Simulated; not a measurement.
`FBSCF` and `FCSC[SiH3]` differ in one atom or group.

PBE0-D4/def2-TZVP geometries, multiplicity 1. Each molecule was computed in one conformer, which needn't be the lowest.

```
                                          property  `FBSCF`
                HOMO energy (PBE0/def2-TZVPP) / eV    -8.35
               HOMO energy (B3LYP/def2-TZVPP) / eV    -8.10
               LUMO energy (B3LYP/def2-TZVPP) / eV    -1.07
           HOMO–LUMO gap (ωB97M-V/def2-TZVPP) / eV    11.68
size of the dipole moment (ωB97M-V/def2-TZVPP) / D     1.51
             LUMO energy (ωB97M-V/def2-TZVPP) / eV     1.15
```

(1) Give the same properties after the change, and the shifts. (Best estimate.)

Answers

(1) The program gave:
| property | `FCSC[SiH3]` | shift |
| --- | --- | --- |
| HOMO energy (PBE0/def2-TZVPP) / eV | -6.89 | 1.46 |
| HOMO energy (B3LYP/def2-TZVPP) / eV | -6.67 | 1.43 |
| LUMO energy (B3LYP/def2-TZVPP) / eV | 0.00 | 1.07 |
| HOMO–LUMO gap (ωB97M-V/def2-TZVPP) / eV | 10.97 | -0.71 |
| size of the dipole moment (ωB97M-V/def2-TZVPP) / D | 1.07 | -0.44 |
| LUMO energy (ωB97M-V/def2-TZVPP) / eV | 1.89 | 0.74 |

With PBE0 the HOMO rises by 1.46 eV and the LUMO rises by 1.09 eV, so the gap narrows by about 0.37 eV. PBE moves the HOMO by 1.43 eV and ωB97M-V by 1.45 eV. Dipoles are sizes alone; their direction can turn.

B3LYP here is the variant with VWN-RPA as its local correlation; programs differ in this.

Positive LUMOs are unbound, so they and the gaps depend on the basis.

Wall times of runs on species here (8 to 12 atoms): PBE0-D4/def2-TZVPP single point (2 runs), 3.8 to 4 s each on 2 to 4 threads; B97M-V/def2-TZVPP single point, 13 s on 2 threads; PBE0-D4/def2-TZVP relaxation (2 runs), 31 to 39 s each on 2 to 4 threads; PBE0-D4/def2-TZVP vibrational analysis, 2.3 min on 2 threads. The processor was Arm Neoverse V1. The hosts were shared, so the times are rough. The program was a development build.
